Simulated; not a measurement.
Problem. All-electron atom: Cm49+ in [Ar] 3d10 4s2 4p5.5 4d10 4f1 5p0.5 (fractional occupations, a model configuration). Calculated with a radial shooting solver on a logarithmic mesh with Libxc functionals: Dirac Kohn-Sham, Wu-Cohen GGA, spin-unpolarised, spherical densities, finite nucleus; open shells fill j = l - 1/2 first; Fermi nuclear charge, rms radius 5.8153 fm. Some entries of the table are withheld. Estimate them.

| orbital | occ. | eigenvalue (Ry) | <1/r> (bohr^-1) | r(max) (bohr) |
|---|---|---|---|---|
| 1s1/2 | 2 | -9606.216 | 132.4 | 0.007513 |
| 2s1/2 | 2 | -1963.438 | 33.81 | 0.04547 |
| 2p1/2 | 2 | -1904.468 | (1) | 0.03201 |
| 2p3/2 | 4 | -1556.092 | (2) | 0.04148 |
| 3s1/2 | 2 | -628.2519 | 12.33 | 0.1283 |
| 3p1/2 | 2 | (3) | 12.25 | 0.1184 |
| 3p3/2 | 4 | (4) | 9.642 | 0.1368 |
| 3d3/2 | 4 | (5) | 9.520 | 0.1048 |
| 3d5/2 | 6 | (6) | 9.020 | 0.1096 |
| 4s1/2 | 2 | -273.2393 | 5.659 | 0.2765 |
| 4p1/2 | 2 | -260.9824 | 5.574 | 0.2709 |
| 4p3/2 | 3.5 | -235.2114 | 4.678 | 0.3016 |
| 4d3/2 | 4 | -216.1517 | 4.548 | 0.2853 |
| 4d5/2 | 6 | -211.0983 | 4.374 | 0.2935 |
| 4f5/2 | 1 | -188.1922 | 4.185 | (7) |
| 4f7/2 | 0 | -186.6334 | 4.121 | (8) |
| 5s1/2 | 0 | -150.5846 | 3.102 | 0.5076 |
| 5p1/2 | 0.5 | -144.7467 | 3.048 | 0.5090 |
| 5p3/2 | 0 | -134.2508 | 2.678 | 0.5533 |
| 5d3/2 | 0 | (9) | 2.595 | 0.5524 |
| 5d5/2 | 0 | (10) | 2.521 | 0.5639 |

Solution. 
(1) 2p1/2 <1/r> (bohr^-1): 33.83
(2) 2p3/2 <1/r> (bohr^-1): 23.95
(3) 3p1/2 eigenvalue (Ry): -601.2516
(4) 3p3/2 eigenvalue (Ry): -518.8212
(5) 3d3/2 eigenvalue (Ry): -476.3835
(6) 3d5/2 eigenvalue (Ry): -460.0314
(7) 4f5/2 r(max) (bohr): 0.2373
(8) 4f7/2 r(max) (bohr): 0.2405
(9) 5d3/2 eigenvalue (Ry): -125.1916
(10) 5d5/2 eigenvalue (Ry): -123.0788

The run behind this took 0.13 s of wall time on one thread (processor not recorded).
